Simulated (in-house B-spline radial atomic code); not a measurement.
**wB97X excitations of At7+**

Method: wB97X. Computed with an all-electron radial atomic-structure program (B-spline basis): linear response of the closed shell [Xe] 4f14 5d10 with the functional's adiabatic kernel; scalar-relativistic (spin-free one-electron X2C), finite nucleus, no spin-orbit coupling, no double excitations, S, P, D and F terms only; shells from n = 3 respond. Only terms of natural parity with L up to 3 were computed.

Spin-orbit coupling is strong here, so these LS terms don't match observed levels.

Command:
```bash
python run_td.py task.json out
```
Settings (radii: box in bohr, nucleus in fm):
```
Z                        85
electrons                78
configuration            [Xe] 4f14 5d10
hamiltonian              x2c
method                   wb97x
box_radius               12.81
rms_radius               5.53912
intervals                69
```

Cost of the run: 14 s on 1 thread of Arm Neoverse N1 (shared host).

The lowest states, in the order of their Tamm-Dancoff energies; the method's threshold (minus the highest occupied level) is 128.25 eV. Labels give the largest channel, * marks a mixed state, and oscillator strengths are full-response dipole values. Semilocal kernels can invert the small singlet-triplet splittings of Rydberg terms. Energies in eV:

```tsv
state	full response	Tamm-Dancoff	oscillator strength
5d → 6s 3D	29.882	29.909	-
5d → 6s 1D	30.88	30.92	-
5d → 6p 3P	48.49	48.53	-
5d → 6p 3F	48.77	48.80	-
5d → 6p 1F	?	?	-
5d → 6p 1P	50.15	50.25	1.29
5d → 5f 3P	65.04	65.09	-
5d → 5f 3F	66.11	66.14	-
5d → 5f 1F	67.74	67.79	-
5d → 6d 3S	?	?	-
```

(1) Where does 5d → 6d 3S lie?

(2) Where does 5d → 6p 1F lie?

(3) How large is the singlet-triplet splitting of 5d → 6s (D terms) in Tamm-Dancoff?

(4) What polarisabilities and dispersion coefficient does the method give?

Answers

(1) At 70.10 eV in full response, 70.14 eV in Tamm-Dancoff.

(2) At 49.04 eV in full response, 49.06 eV in Tamm-Dancoff.

(3) 1.01 eV, from the unrounded values.

(4) Dipole 1.832 bohr³, quadrupole 3.162 bohr⁵, C6 7.477 hartree·bohr⁶ for two such species.
